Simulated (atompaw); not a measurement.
Pseudopotential generation for C: PAW (atompaw), PBEsol, scalar-relativistic.

The input file (atompaw 4.2.0.5):

```
C 6
GGA-PBESOL scalarrelativistic loggrid 1500 logderivrange -3 5 201
2 2 0 0 0 0
2 1 2
0 0 0
c
v
v
2
2.30 2.10 2.15 2.20
y
3.6
n
y
0.8
n
y
0.05
y
1.3
n
custom rrkj gramschmidtortho sinc
3 1 troulliermartins
2.30
1.40
2.30
2.10
2.30
2.30
PWSCFOUT
UPFDX 0.0125d0 UPFXMIN -7.d0 UPFZMESH 6.d0
END
```

Command:

```bash
atompaw < C.input > C.log
```

Resulting log (summary file):

```
Completed calculations for C (AE)

 Exchange-correlation type: GGA, Perdew-Burke-Ernzerhof modified (PBEsol)

 Radial integration grid is logarithmic
 r0 =   1.2320561E-03 h =   7.3923368E-03   n =      1500 rmax =   8.0000000E+01

 Scalar relativistic calculation

 AEatom converged in  29 iterations
   nz     =   6.00
   delta  =       5.668945637988E-17

 All Electron Orbital energies:
  n  l      occupancy      energy
  1  0      2.0000000E+00 -1.9994951E+01
  2  0      2.0000000E+00 -1.0031313E+00
  2  1      2.0000000E+00 -3.8466117E-01

 Total energy
   Total                    :      -75.18672101033889

 ---
 Completed calculations for C (SC)

 Exchange-correlation type: GGA, Perdew-Burke-Ernzerhof modified (PBEsol)

 Radial integration grid is logarithmic
 r0 =   1.2320561E-03 h =   7.3923368E-03   n =      1500 rmax =   8.0000000E+01

 Scalar relativistic calculation

 SCatom converged in   1 iterations
   nz     =   6.00
   delta  =       4.738531361352E-17

 Valence Electron Orbital energies:
  n  l      occupancy      energy
   2  0      2.0000000E+00 -1.0031313E+00
   2  1      2.0000000E+00 -3.8466117E-01

 Total energy
   Total                    :      -75.18672100924651
   Valence                  :      -17.40757261659612

 PAW parameters:
       lmax =            2
         rc =    2.3006345556935868
        irc =         1020
   rc_shape =    2.1052353353616957
    rc_vloc =    2.1524723364451468
    rc_core =    2.2007686153889439
   Vloc: Norm-conserving Troullier-Martins with l= 3;e=   1.0000E+00
   Projector type: RRKJ pseudization + Gram-Schmidt ortho.
   Sinc^2 compensation charge shape zeroed at   2.1052E+00

 Number of basis functions     6
 No.   n  nodes  l      Energy         Cp coeff         Occ
  1    2    1    0   -0.1003131E+01  0.1000000E+01  0.2000000E+01
  2  999    2    0    0.3600000E+01  0.1277976E+00  0.0000000E+00
  3    2    0    1   -0.3846612E+00  0.1000000E+01  0.2000000E+01
  4  999    1    1    0.8000000E+00  0.5055284E+00  0.0000000E+00
  5  999    0    2    0.5000000E-01  0.1000000E+01  0.0000000E+00
  6  999    1    2    0.1300000E+01 -0.4086034E+00  0.0000000E+00

 Eigenvalues of overlap operator (in the basis of projectors):
    1        5.37298058E-01
    2        9.87201255E-01
    3        1.55801387E+00
    4        3.87246852E+00
    5        7.75034481E+00
    6        1.61632365E+02

 Orbital leakage outside PAW augmentation regions
   orb  is_core?  %out_of_sphere
   1 0    T           0.00
   2 0    F          14.50
   2 1    F          24.85

 Summary of PAW energies
   Total valence energy     :    -17.40757658343650
   Smooth energy            :      2.07466073359916
   One center               :    -19.48223731703566
   Smooth kinetic           :      4.09257128984126
   Vloc energy              :     -0.86143113374480
   Smooth exch-corr         :     -2.42600164782865
   One-center xc            :     -7.36323435145406
```

The run took about 1.5 s on one core of a shared server CPU.
